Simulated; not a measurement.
Tm43+, configuration [Ne] 3s1 3p6 3d8 4s1 (not the ground configuration).

All-electron calculation, Dirac Kohn-Sham, BP86, spin-unpolarised, spherical densities, finite nucleus; open shells fill j = l - 1/2 first; Fermi nuclear charge, rms radius 5.2256 fm. Program: a radial shooting solver on a logarithmic mesh with Libxc functionals.

Energy parts (hartree):
total: -12169.7524
kinetic: 13580.6200
electron-nucleus: -27759.5307
Hartree: 2213.6075
exchange-correlation: -204.4492

Orbitals (lengths in bohr, moments of r in powers of bohr; r(90%) holds 90 % of the orbital's charge):
orbital  occ.  eigenvalue (hartree)  r(90%)  small-component weight
1s1/2       2             -2260.516  0.0363                6.69e-02
2s1/2       2             -449.0590   0.131                1.51e-02
2p1/2       2             -432.5031   0.115                1.51e-02
2p3/2       4             -396.1698   0.125                1.39e-02
3s1/2       1             -157.7470   0.312                5.23e-03
3p1/2       2             -150.7621   0.303                5.16e-03
3p3/2       4             -142.4389   0.319                4.83e-03
3d3/2       4             -131.0831   0.288                4.68e-03
3d5/2       4             -129.2043   0.293                4.59e-03
4s1/2       1             -78.35203   0.591                2.41e-03
4p1/2       0             -75.37331   0.589                2.36e-03
4p3/2       0             -72.48362   0.612                2.26e-03
4d3/2       0             -67.84864   0.600                2.15e-03
4d5/2       0             -67.19095   0.606                2.12e-03
4f5/2       0             -62.36433   0.554                1.91e-03
4f7/2       0             -62.15993   0.556                1.90e-03
5s1/2       0             -46.89427   0.960                1.39e-03

The highest occupied level is 4s1/2 at -2132.1 eV. The density falls to 0.001 e/bohr^3 at r = 0.93 bohr. Summed over all electrons, <r^2> = 0.9477 bohr^2, which gives a Langevin (diamagnetic) susceptibility term of -0.751 x 10^-6 cm^3/mol.

The run behind this took 0.1 s of wall time on one thread (processor not recorded).
